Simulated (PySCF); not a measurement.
Two species compared at the same levels of theory.

First species: C₅H₉NOSi.
SMILES: `C[Si@@H]1CC[C@@H](C#N)O1`

Second species: C5H9NOSi.
InChI=1S/C5H9NOSi/c1-7-8-6-4-2-3-5-6/h2-5H,8H2,1H3

Levels: wB97X-D/def2-SVPD for HOMO energy, LUMO energy, HOMO–LUMO gap and static isotropic polarisability; TDDFT wB97X-D/def2-SVPD for lowest singlet excitation; TDA wB97X-D/def2-SVPD for lowest triplet excitation (Tamm–Dancoff). Geometries: GFN2-xTB. Each structure is a single optimised conformer of the isolated species, non-relativistic unless stated. Electronic properties by PySCF.

Dipoles, sizes and rotational constants follow the conformer. The torsions of the flexible species, by atom-mapped SMILES:
- `[CH3:1][O:2][SiH2:3][n:4]1[cH:5][cH:6][cH:7][cH:8]1`: C1–O2–Si3–N4 61°, O2–Si3–N4–C5 24°

The conformers of `C[Si@@H]1CC[C@@H](C#N)O1` aren't listed.

Values for the first species:

| Quantity | Value |
| --- | --- |
| HOMO energy | -10.45 eV |
| LUMO energy | 1.85 eV |
| HOMO–LUMO gap | 12.30 eV |
| Lowest singlet excitation | 7.61 eV |
| Lowest triplet excitation (Tamm–Dancoff) | 6.51 eV |
| Static isotropic polarisability | 85.3 au |

Estimate the same properties for the second species, and the change in each.

```csv
property,first,second,second less first
HOMO energy,-10.45 eV,-8.07 eV,+2.38 eV
LUMO energy,1.85 eV,1.91 eV,+0.06 eV
HOMO–LUMO gap,12.30 eV,9.98 eV,-2.32 eV
lowest singlet excitation,7.61 eV,6.12 eV,-1.49 eV
lowest triplet excitation (Tamm–Dancoff),6.51 eV,4.34 eV,-2.17 eV
static isotropic polarisability,85.3 au,90.3 au,+5.0 au
```

On the first: The polarisability is 12.64 Å³ as a volume (1 au = 0.148185 Å³), or 1.25 au for each of the 68 electrons. S1 lies 4.69 eV below the HOMO–LUMO gap; its leading configuration is HOMO−2→LUMO, weight 0.24, beside HOMO−2→LUMO+2, weight 0.13.

On the second: The polarisability is 13.38 Å³ as a volume (1 au = 0.148185 Å³), or 1.33 au for each of the 68 electrons. The 8 singlets span 6.12 to 7.53 eV, and their oscillator strengths add up to 0.32.

Of two timed runs behind this (TDDFT wB97X-D/def2-SVPD; inputs of 17 atoms), the shorter needed 1.7 min of wall time and the longer 2 min, on one thread of Arm Neoverse N1. The hosts were shared with other jobs, which can slow a run.
